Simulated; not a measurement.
The gradient vanishes at this geometry of [C4H5Si]+.

```xyz
10

C     -0.3048    -1.1617    -0.0458
C      1.0117    -0.9548    -0.2381
Si     1.1408     0.8503    -0.1123
C     -0.5983     1.2628     0.1977
C     -1.1853     0.0510     0.1925
H     -0.7648    -2.1460    -0.0526
H      1.7421    -1.7297    -0.4170
H      2.3193     1.7287    -0.2287
H     -1.1110     2.2001     0.3552
H     -2.2496    -0.1008     0.3491
```
Charge +1, spin multiplicity 1.

Problem. Minimum or saddle, according to r2SCAN/def2-TZVP, unrestricted as run?

Solution. Minimum. Harmonic wavenumbers (cm⁻¹): 189, 296, 494, 545, 582, 686, 732, 777, 804, 891, 934, 1008, 1016, 1104, 1116, 1291, 1334, 1531, 1577, 2296, 3171, 3180, 3244, 3246. No other multiplicity that converged ends lower. At this point <S²> = 0.00.
